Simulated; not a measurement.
Consider the ligand exchange at the Al–N bond: `[AlH2][NH][SiH2][SiH3]` + `CCO` → `CC[O][AlH2]` + `N[SiH2][SiH3]`.

Calculated with an electronic-structure code (gas phase, PBE0-D4/def2-TZVP geometries, no zero-point term in ΔE). CBS: MP2 limit from def2 TZ/QZ plus the TZ coupled-cluster correction, frozen cores. This one scheme is used for every species. DFT in def2-TZVPP. B3LYP here is the variant with VWN-RPA as its local correlation; programs differ in this. One conformer a species, not always the lowest.

| level | ΔE (kJ/mol) | difference from CCSD(T)/CBS |
| --- | --- | --- |
| PBE-D4 | -27.4 | 1.4 |
| B3LYP-D4 | -33.0 | -4.2 |
| B2PLYP | -33.7 | -4.9 |
| B3LYP | -35.3 | -6.5 |
| HF/def2-TZVPP | -36.6 | -7.8 |
| MP2/def2-TZVPP | -29.6 | -0.8 |
| SCS-MP2/def2-TZVPP | -30.9 | -2.1 |
| CCSD(T)/def2-TZVPP | -28.1 | 0.7 |
| MP2/def2-QZVPP | -30.2 | -1.4 |
| SCS-MP2/def2-QZVPP | -31.4 | -2.6 |
| CCSD(T)/CBS | -28.8 | 0 |

Largest T1 diagnostic among the species: 0.013.

In def2-TZVPP, CCSD(T) changes the Hartree–Fock value by +8.6 kJ/mol (the triples alone add +1.5 kJ/mol) and MP2 changes it by +7.1 kJ/mol.

CCSD(T)/CBS has its own doubt, a few kJ/mol and more with outer-core shells, so smaller differences from it don't rank the levels.

Wall times of runs on species here (9 to 12 atoms): PBE-D4/def2-TZVPP single point (4 runs), 2.1 to 6 s each on 2 to 4 threads; PBE0-D4/def2-TZVP vibrational analysis (2 runs), 63 s to 3.3 min each on 2 threads. The processor was Arm Neoverse V1 (where recorded). Some hosts were shared, so the times are rough. The program was a development build.
